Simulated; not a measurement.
Reaction (isomerisation): `O[SiH](F)C[SiH3]` → `C[SiH2][SiH](O)F`

Program: an electronic-structure code. Geometries: PBE0-D4/def2-TZVP. ΔE: electronic, gas phase. CBS: MP2 limit from def2 TZ/QZ plus the TZ coupled-cluster correction, frozen cores. Functionals use def2-TZVPP. B3LYP here is the variant with VWN-RPA as its local correlation; programs differ in this. One conformer a species, not always the lowest.

**Question.** Is it downhill or uphill in electronic energy at CCSD(T)/CBS, and by how much? (Estimate.)

**Answer.** The program gave: Uphill: ΔE = +6.2 kcal/mol.

**Question.** What do these levels give: B3LYP-D4, B2PLYP, PBE, B3LYP, CCSD(T)/def2-TZVPP, MP2/CBS(def2)? (An estimate is asked.)

**Answer.** The calculation gave: B3LYP-D4 4.7, B2PLYP 5.7, PBE 2.4, B3LYP 4.4, CCSD(T)/def2-TZVPP 6.5, MP2/CBS(def2) 7.5 kcal/mol.

Largest T1 diagnostic among the species: 0.012.

From PBE to PBE0 (25 % exact exchange), in def2-TZVPP and without D4, ΔE moves by +1.4 kcal/mol.

Wall-clock times of runs on species here (12 atoms): PBE0-D4/def2-TZVPP single point (2 runs), 5.5 to 6 s each; CCSD(T)/def2-TZVPP single point (2 runs), 4.8 to 6.1 min each. They ran on 4 threads of Arm Neoverse N1 or Arm Neoverse V1. The hosts were shared with other jobs. The program was a development build.
